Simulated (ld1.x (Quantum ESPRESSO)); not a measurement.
# PBE TM dataset for Gd (Z = 64), scalar-relativistic all-electron reference.

Input for ld1.x (Quantum ESPRESSO) 7.5:

```
&input
   title='Gd', zed=64., rel=1, dft='PBE', iswitch=3,
   config='[Xe] 4f7 5d1 6s0 6p0',
   nld=4, rlderiv=3.70, eminld=-7.0, emaxld=5.0, deld=0.02
 /
 &inputp
   pseudotype=2, tm=.true., lloc=-2, rcloc=2.65,
   nlcc=.false.,
   file_pseudopw='Gd.UPF', file_wfcaegen='ae.wfc', file_wfcncgen='nc.wfc', file_beta='beta', file_chi='chi'
 /
4
5S  1  0   2.00   0.00  1.35  1.35  0.0
5P  2  1   6.00   0.00  1.85  1.85  0.0
5D  3  2   1.00   0.00  3.40  3.40  0.0
4F  4  3   7.00   0.00  0.95  0.95  0.0
 &test
   configts(1)='4f7 5s2 5p6 5d1 6s0 6p0'
 /
```

Command:

```bash
ld1.x < Gd.in > Gd.out
```

Output (shortened: banner, matrices, multipoles, cross overlaps and the repeated all-electron block are left out):

```
Program LD1 v.7.5
     --------------------------- All-electron run ----------------------------

     Gd
     scalar relativistic calculation

     atomic number is 64.00
     dft =PBE   lsd =0 sic =0 latt =0  beta=0.20 tr2=1.0E-14
     Exchange-correlation= PBE
                           (   1   4   3   4   0   0   0)
     mesh =1263 r(mesh) = 101.10069 a.u. xmin = -7.00 dx = 0.01250
     1 Ry =  13.60569312 eV, c = 137.03599908

     n l     nl                  e(Ry)          e(Ha)          e(eV)
     1 0     1S 1( 2.00)     -3683.6673     -1841.8337    -50118.8474
     2 0     2S 1( 2.00)      -609.0674      -304.5337     -8286.7842
     2 1     2P 1( 6.00)      -542.0786      -271.0393     -7375.3549
     3 0     3S 1( 2.00)      -135.8137       -67.9068     -1847.8389
     3 1     3P 1( 6.00)      -115.0647       -57.5323     -1565.5350
     4 0     4S 1( 2.00)       -28.1663       -14.0832      -383.2220
     4 1     4P 1( 6.00)       -21.3278       -10.6639      -290.1790
     3 2     3D 1(10.00)       -87.6898       -43.8449     -1193.0808
     5 0     5S 1( 2.00)        -4.6684        -2.3342       -63.5166
     5 1     5P 1( 6.00)        -3.0122        -1.5061       -40.9827
     4 2     4D 1(10.00)       -11.8703        -5.9352      -161.5041
     4 3     4F 1( 7.00)        -1.6511        -0.8256       -22.4650
     5 2     5D 1( 1.00)        -1.1156        -0.5578       -15.1780
     6 0     6S 1( 0.00)        -1.1049        -0.5525       -15.0332
     6 1     6P 1( 0.00)        -0.7888        -0.3944       -10.7318

     final scf error:  1.6E-15 reached in  25 iterations

     Etot =  -22540.869868 Ry,  -11270.434934 Ha, -306684.158152 eV

     Ekin =   24206.552856 Ry,   12103.276428 Ha,  329346.929726 eV
     Encl =  -54924.356272 Ry,  -27462.178136 Ha, -747283.936421 eV
     Eh   =    8673.355706 Ry,    4336.677853 Ha,  118007.016083 eV
     Exc  =    -496.422158 Ry,    -248.211079 Ha,   -6754.167541 eV

     normalization and overlap integrals

     s(1S/1S) =  1.000000  <r> =   0.0219  <r2> =    0.0007  r(max) =   0.0140
     s(2S/2S) =  1.000000  <r> =   0.0933  <r2> =    0.0103  r(max) =   0.0794
     s(2P/2P) =  1.000000  <r> =   0.0824  <r2> =    0.0083  r(max) =   0.0642
     s(3S/3S) =  1.000000  <r> =   0.2444  <r2> =    0.0682  r(max) =   0.2239
     s(3P/3P) =  1.000000  <r> =   0.2430  <r2> =    0.0684  r(max) =   0.2212
     s(4S/4S) =  1.000000  <r> =   0.5528  <r2> =    0.3448  r(max) =   0.5174
     s(4P/4P) =  1.000000  <r> =   0.5851  <r2> =    0.3893  r(max) =   0.5372
     s(3D/3D) =  1.000000  <r> =   0.2212  <r2> =    0.0575  r(max) =   0.1811
     s(5S/5S) =  1.000000  <r> =   1.3311  <r2> =    1.9917  r(max) =   1.1956
     s(5P/5P) =  1.000000  <r> =   1.5514  <r2> =    2.7275  r(max) =   1.3547
     s(4D/4D) =  1.000000  <r> =   0.6359  <r2> =    0.4690  r(max) =   0.5577
     s(4F/4F) =  1.000000  <r> =   0.8611  <r2> =    0.9696  r(max) =   0.5647
     s(5D/5D) =  1.000000  <r> =   2.3682  <r2> =    6.5538  r(max) =   1.8750
     s(6S/6S) =  1.000000  <r> =   3.3998  <r2> =   12.9078  r(max) =   3.0530
     s(6P/6P) =  1.000000  <r> =   4.1512  <r2> =   19.2454  r(max) =   3.7758

     ------------------------ End of All-electron run ------------------------

     --------------------- Generating NC pseudopotential ---------------------

      Generating local potential from pseudized AE potential:
      Matching radius rcloc =   2.6500
      Enforcing V''(0)=0 (lloc=-2)

      Local pseudo, rcloc= 2.628 Estimated cut-off energy=     4.60 Ry

      Wfc   5S  rcut= 1.338  Using Troullier-Martins method

      Wfc   5P  rcut= 1.852  Using Troullier-Martins method

      Wfc   5D  rcut= 3.374  Using Troullier-Martins method

      Wfc   4F  rcut= 0.943  Using Troullier-Martins method

     ------------------- End of pseudopotential generation -------------------

     Computing logarithmic derivative in   3.70575
     Computing logarithmic derivative in   3.70575
     Computing the partial wave expansion
     R is outside the sphere for l=    0 j= 0.00
     R is outside the sphere for l=    1 j= 0.00
     R is outside the sphere for l=    2 j= 0.00
     R is outside the sphere for l=    3 j= 0.00

     ---------------------- Testing the pseudopotential ----------------------

     Gd
     scalar relativistic calculation

     atomic number is 64.00   valence charge is 18.00
     dft =PBE   lsd =0 sic =0 latt =0  beta=0.20 tr2=1.0E-14
     mesh =1263 r(mesh) = 101.10069 xmin = -7.00 dx = 0.01250

     n l     nl             e AE (Ry)        e PS (Ry)    De AE-PS (Ry)
     4 3     4F   1( 7.00)       -1.65115       -1.65102       -0.00013
     1 0     5S   1( 2.00)       -4.66838       -4.66843        0.00005
     2 1     5P   1( 6.00)       -3.01217       -3.01218        0.00001
     3 2     5D   1( 1.00)       -1.11556       -1.11556        0.00000
     2 0     6S   1( 0.00)       -1.10492       -1.08632       -0.01860  !
     3 1     6P   1( 0.00)       -0.78877       -0.77805       -0.01072  !

     eps = 2.1E-15  iter = 11

     Etot =  -22540.869868 Ry,  -11270.434934 Ha, -306684.158152 eV
     Etotps =  -217.030116 Ry,    -108.515058 Ha,   -2952.845153 eV

     Ekin =     263.513599 Ry,     131.756799 Ha,    3585.285157 eV
     Encl =    -398.438635 Ry,    -199.219317 Ha,   -5421.033796 eV
     Ehrt =     183.676362 Ry,      91.838181 Ha,    2499.044220 eV
     Ecxc =     -22.291078 Ry,     -11.145539 Ha,    -303.285568 eV
     Epseu=    -243.490364 Ry,    -121.745182 Ha,   -3312.855166 eV

     ---------------------- End of pseudopotential test ----------------------
```

Generation and configuration tests took about 1.9 s on one core of a shared server CPU.

Transferability test of the new file with ld1.x, input:

```
&input
   title='Gd', zed=64., rel=1, dft='PBE', iswitch=2,
   config='[Xe] 4f7 5d1 6s0 6p0'
 /
 &test
   file_pseudo='Gd.UPF', nconf=8,
   configts(1)='4f7 5s2 5p6 5d1 6s0 6p0',
   configts(2)='4f7 5s2 5p6 5d1 6s2 6p0',
   configts(3)='4f7 5s2 5p6 5d1 6s1 6p0',
   configts(4)='4f7 5s2 5p6 5d0 6s0 6p0',
   configts(5)='4f7 5s2 5p6 5d2 6s1 6p0',
   configts(6)='4f7 5s2 5p6 5d2 6s0 6p0',
   configts(7)='4f7 5s2 5p6 5d1 6s0 6p1',
   configts(8)='4f6 5s2 5p6 5d2 6s2 6p0'
 /
```

```bash
ld1.x < Gd.test.in > Gd.test.out
```

Pseudopotential blocks of its output, shortened (energy terms left out; the distinct warnings before each block abridged to one line each):

```
     ---------------------- Testing the pseudopotential ----------------------

     n l     nl             e AE (Ry)        e PS (Ry)    De AE-PS (Ry)
     4 3     4F   1( 7.00)       -1.65115       -1.65102       -0.00013
     1 0     5S   1( 2.00)       -4.66838       -4.66843        0.00004
     2 1     5P   1( 6.00)       -3.01217       -3.01218        0.00001
     3 2     5D   1( 1.00)       -1.11556       -1.11556        0.00000
     2 0     6S   1( 0.00)       -1.10492       -1.08632       -0.01860  !
     3 1     6P   1( 0.00)       -0.78877       -0.77805       -0.01072  !

     eps = 9.7E-15  iter = 10

     Etot =  -22540.869868 Ry,  -11270.434934 Ha, -306684.158152 eV
     Etotps =  -217.030114 Ry,    -108.515057 Ha,   -2952.845134 eV

     ---------------------- End of pseudopotential test ----------------------

          Warning: n=4, l=3 expected 0 nodes, found 1
     ---------------------- Testing the pseudopotential ----------------------

     n l     nl             e AE (Ry)        e PS (Ry)    De AE-PS (Ry)
     4 3     4F   1( 7.00)       -0.63921       -0.64231        0.00310
     1 0     5S   1( 2.00)       -3.65584       -3.66603        0.01019  !
     2 1     5P   1( 6.00)       -2.00387       -2.01445        0.01058  !
     3 2     5D   1( 1.00)       -0.18615       -0.19464        0.00848  !
     2 0     6S   1( 2.00)       -0.30324       -0.29686       -0.00637  !
     3 1     6P   1( 0.00)       -0.09796       -0.09872        0.00075

     eps = 2.5E-15  iter = 27

     Etot =  -22542.247590 Ry,  -11271.123795 Ha, -306702.903008 eV
     Etotps =  -218.383700 Ry,    -109.191850 Ha,   -2971.261604 eV
     dEtot_ae =      -1.377721 Ry
     dEtot_ps =      -1.353586 Ry,   Delta E=      -0.024136 Ry

     ---------------------- End of pseudopotential test ----------------------

          ---------------------- Testing the pseudopotential ----------------------

     n l     nl             e AE (Ry)        e PS (Ry)    De AE-PS (Ry)
     4 3     4F   1( 7.00)       -1.10470       -1.10490        0.00021
     1 0     5S   1( 2.00)       -4.12176       -4.12658        0.00482
     2 1     5P   1( 6.00)       -2.46922       -2.47431        0.00509  !
     3 2     5D   1( 1.00)       -0.61762       -0.62217        0.00454
     2 0     6S   1( 1.00)       -0.68174       -0.66959       -0.01214  !
     3 1     6P   1( 0.00)       -0.42135       -0.41761       -0.00374

     eps = 8.6E-15  iter = 23

     Etot =  -22541.759205 Ry,  -11270.879602 Ha, -306696.258189 eV
     Etotps =  -217.904295 Ry,    -108.952148 Ha,   -2964.738969 eV
     dEtot_ae =      -0.889336 Ry
     dEtot_ps =      -0.874181 Ry,   Delta E=      -0.015156 Ry

     ---------------------- End of pseudopotential test ----------------------

          ---------------------- Testing the pseudopotential ----------------------

     n l     nl             e AE (Ry)        e PS (Ry)    De AE-PS (Ry)
     4 3     4F   1( 7.00)       -2.47659       -2.46725       -0.00933  !
     1 0     5S   1( 2.00)       -5.48891       -5.48745       -0.00146
     2 1     5P   1( 6.00)       -3.81042       -3.80938       -0.00104
     3 2     5D   1( 0.00)       -1.81445       -1.81234       -0.00212
     2 0     6S   1( 0.00)       -1.65594       -1.63272       -0.02323  !
     3 1     6P   1( 0.00)       -1.26012       -1.24065       -0.01948  !

     eps = 9.1E-15  iter = 21

     Etot =  -22539.411998 Ry,  -11269.705999 Ha, -306664.322822 eV
     Etotps =  -215.572776 Ry,    -107.786388 Ha,   -2933.017031 eV
     dEtot_ae =       1.457870 Ry
     dEtot_ps =       1.457339 Ry,   Delta E=       0.000531 Ry

     ---------------------- End of pseudopotential test ----------------------

          ---------------------- Testing the pseudopotential ----------------------

     n l     nl             e AE (Ry)        e PS (Ry)    De AE-PS (Ry)
     4 3     4F   1( 7.00)       -0.53542       -0.53979        0.00437
     1 0     5S   1( 2.00)       -3.54990       -3.55389        0.00399
     2 1     5P   1( 6.00)       -1.90575       -1.90986        0.00411
     3 2     5D   1( 2.00)       -0.12845       -0.13189        0.00343
     2 0     6S   1( 1.00)       -0.27008       -0.26165       -0.00843  !
     3 1     6P   1( 0.00)       -0.08324       -0.08248       -0.00076

     eps = 4.1E-15  iter = 23

     Etot =  -22542.117467 Ry,  -11271.058733 Ha, -306701.132597 eV
     Etotps =  -218.266705 Ry,    -109.133353 Ha,   -2969.669808 eV
     dEtot_ae =      -1.247599 Ry
     dEtot_ps =      -1.236591 Ry,   Delta E=      -0.011008 Ry

     ---------------------- End of pseudopotential test ----------------------

          ---------------------- Testing the pseudopotential ----------------------

     n l     nl             e AE (Ry)        e PS (Ry)    De AE-PS (Ry)
     4 3     4F   1( 7.00)       -0.95589       -0.95979        0.00390
     1 0     5S   1( 2.00)       -3.97110       -3.97052       -0.00059
     2 1     5P   1( 6.00)       -2.32862       -2.32788       -0.00074
     3 2     5D   1( 2.00)       -0.52145       -0.52119       -0.00026
     2 0     6S   1( 0.00)       -0.62003       -0.60576       -0.01427  !
     3 1     6P   1( 0.00)       -0.37833       -0.37285       -0.00547  !

     eps = 7.3E-16  iter = 14

     Etot =  -22541.677515 Ry,  -11270.838757 Ha, -306695.146746 eV
     Etotps =  -217.837791 Ry,    -108.918895 Ha,   -2963.834134 eV
     dEtot_ae =      -0.807647 Ry
     dEtot_ps =      -0.807677 Ry,   Delta E=       0.000030 Ry

     ---------------------- End of pseudopotential test ----------------------

          ---------------------- Testing the pseudopotential ----------------------

     n l     nl             e AE (Ry)        e PS (Ry)    De AE-PS (Ry)
     4 3     4F   1( 7.00)       -1.19639       -1.20212        0.00573  !
     1 0     5S   1( 2.00)       -4.21440       -4.22071        0.00631  !
     2 1     5P   1( 6.00)       -2.55993       -2.56603        0.00609  !
     3 2     5D   1( 1.00)       -0.68927       -0.69403        0.00476
     2 0     6S   1( 0.00)       -0.73315       -0.72063       -0.01252  !
     3 1     6P   1( 1.00)       -0.46814       -0.46395       -0.00419

     eps = 8.4E-15  iter = 19

     Etot =  -22541.496411 Ry,  -11270.748205 Ha, -306692.682695 eV
     Etotps =  -217.649837 Ry,    -108.824919 Ha,   -2961.276891 eV
     dEtot_ae =      -0.626542 Ry
     dEtot_ps =      -0.619723 Ry,   Delta E=      -0.006820 Ry

     ---------------------- End of pseudopotential test ----------------------

          ---------------------- Testing the pseudopotential ----------------------

     n l     nl             e AE (Ry)        e PS (Ry)    De AE-PS (Ry)
     4 3     4F   1( 6.00)       -1.12114       -1.20347        0.08233  !
     1 0     5S   1( 2.00)       -3.91853       -3.93782        0.01929  !
     2 1     5P   1( 6.00)       -2.20888       -2.22459        0.01571  !
     3 2     5D   1( 2.00)       -0.26276       -0.26197       -0.00079
     2 0     6S   1( 2.00)       -0.32394       -0.32015       -0.00380
     3 1     6P   1( 0.00)       -0.10117       -0.09941       -0.00177

     eps = 4.2E-15  iter = 22

     Etot =  -22541.592838 Ry,  -11270.796419 Ha, -306693.994656 eV
     Etotps =  -217.694065 Ry,    -108.847033 Ha,   -2961.878649 eV
     dEtot_ae =      -0.722970 Ry
     dEtot_ps =      -0.663951 Ry,   Delta E=      -0.059019 Ry

     ---------------------- End of pseudopotential test ----------------------
```
